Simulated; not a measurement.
Values are calculated unless marked as measured or tabulated.
Ac XIII, configuration [Xe] 4f14 5d9. Code: a radial shooting solver on a logarithmic mesh with Libxc functionals. Model: scalar-relativistic Kohn-Sham, r2SCAN, spin-polarised, spherical densities, finite nucleus; open shells are filled with parallel spins first (spin-orbit coupling, left out, can overturn this in heavy ions); meta-GGA in the generalised Kohn-Sham scheme; Fermi nuclear charge, rms radius 5.6697 fm.

Normalised radial functions P(r) = r R(r), r in bohr:

r	5p down	6s down
0.001759	0.0113	0.0999
0.002015	0.0141	0.1075
0.002327	0.0177	0.1157
0.002688	0.0223	0.1237
0.003104	0.0279	0.1312
0.003556	0.0345	0.1376
0.004107	0.0432	0.1432
0.004743	0.0538	0.1470
0.005434	0.0660	0.1483
0.006275	0.0816	0.1467
0.007247	0.1004	0.1412
0.00837	0.1227	0.1308
0.009589	0.1473	0.1158
0.01107	0.1771	0.0937
0.01279	0.2106	0.0646
0.01465	0.2449	0.0308
0.01692	0.2828	-0.0112
0.01954	0.3202	-0.0581
0.02257	0.3535	-0.1072
0.02586	0.3771	-0.1517
0.02986	0.3882	-0.1918
0.03449	0.3783	-0.2179
0.03951	0.3433	-0.2232
0.04563	0.2734	-0.2020
0.0527	0.1669	-0.1491
0.06086	0.0260	-0.0652
0.06973	-0.1293	0.0360
0.08053	-0.2985	0.1514
0.093	-0.4438	0.2521
0.1066	-0.5270	0.3088
0.1231	-0.5251	0.3032
0.1421	-0.4079	0.2164
0.1641	-0.1766	0.0550
0.188	0.1160	-0.1359
0.2172	0.4399	-0.3245
0.2508	0.6899	-0.4334
0.2873	0.7789	-0.4137
0.3318	0.6645	-0.2469
0.3832	0.3368	0.0352
0.4426	-0.1390	0.3475
0.5071	-0.6243	0.5714
0.5856	-1.0583	0.6398
0.6763	-1.3127	0.4875
0.7748	-1.3512	0.1634
0.8948	-1.2025	-0.2828
1.033	-0.9317	-0.7061
1.193	-0.6288	-0.9851
1.367	-0.3793	-1.0590
1.579	-0.1900	-0.9477
1.824	-0.0796	-0.7122
2.089	-0.0291	-0.4617
2.413	-0.0080	-0.2429
2.787	-0.0017	-0.1040
3.218	-0.0003	-0.0354
3.687	0.0000	-0.0101
4.258	0.0000	-0.0020

5p down: eigenvalue -349.39 eV, 3 radial nodes at r = 0.0623, 0.179, 0.425 bohr, <r> = 0.791 bohr, 90 % of the charge inside 1.12 bohr. 6s down (empty): eigenvalue -187.55 eV, 5 radial nodes at r = 0.0163, 0.0666, 0.171, 0.377, 0.818 bohr, <r> = 1.38 bohr, 90 % of the charge inside 1.92 bohr.

The calculation behind this took 0.23 s of wall time on one thread (processor not recorded).
